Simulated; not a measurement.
`BNCC` + `C=C(C)F` → `B/C=C(/C)F` + `CCN`  (formal exchange of groups at a B–N bond)

Isolated molecules relaxed with PBE0-D4/def2-TZVP; ΔE leaves out vibrations. CCSD(T)/CBS is the MP2 limit (def2-TZVPP, def2-QZVPP) plus CCSD(T) − MP2 in def2-TZVPP, frozen cores. Functionals use def2-TZVPP. Each species was taken in one conformer, which may not be the lowest.

Problem. Is it downhill or uphill in electronic energy at CCSD(T)/CBS, and by how much? (An estimate is asked.)

Solution. Computed: Uphill: ΔE = +29.4 kcal/mol.

Problem. What do these levels give: PBE-D4, B97M-V, r2SCAN0-D4, BHLYP-D4, ωB97X-V, MP2/def2-TZVPP? (Best estimate.)

Solution. The calculation gave: PBE-D4 28.3, B97M-V 27.0, r2SCAN0-D4 28.2, BHLYP-D4 28.9, ωB97X-V 28.7, MP2/def2-TZVPP 29.2 kcal/mol.

Problem. What do rigid-rotor, harmonic-oscillator terms from PBE0-D4/def2-TZVP frequencies (298.15 K, 1 bar) make of the CCSD(T)/CBS value? (Estimate.)

Solution. The calculation gave: ΔZPE = -0.6 kcal/mol, ΔH = +29.0 kcal/mol, ΔS = 4 J/(mol·K), ΔG = +28.8 kcal/mol.

Largest T1 diagnostic among the species: 0.012.

At CCSD(T), def2-SVP lies +2.9 kcal/mol from the extrapolated value and def2-TZVPP +0.1 kcal/mol. Leaving LDA and LC-ωPBE aside and taking each functional with its dispersion term where it has one, the values, not all of them listed here, spread over 3.0 kcal/mol, from B97M-V to CAM-B3LYP-D4. LDA lies +2.2 kcal/mol from PBE without D4. In def2-TZVPP, CCSD(T) changes the Hartree–Fock value by +1.9 kcal/mol (the triples alone add +0.0 kcal/mol) and MP2 changes it by +1.6 kcal/mol.

Wall times of runs on species here (9 to 12 atoms): PBE-D4/def2-TZVPP single point (4 runs), 1.2 to 3.4 s each; CAM-B3LYP-D4/def2-TZVPP single point (4 runs), 1.4 to 4.2 s each; B97M-V/def2-TZVPP single point (4 runs), 3.3 to 12 s each; PBE0-D4/def2-TZVP vibrational analysis (4 runs), 47 s to 3.1 min each. They ran on 2 to 4 threads of Arm Neoverse N1 or Arm Neoverse V1 (where recorded). Some hosts were shared, and the program was a development build.
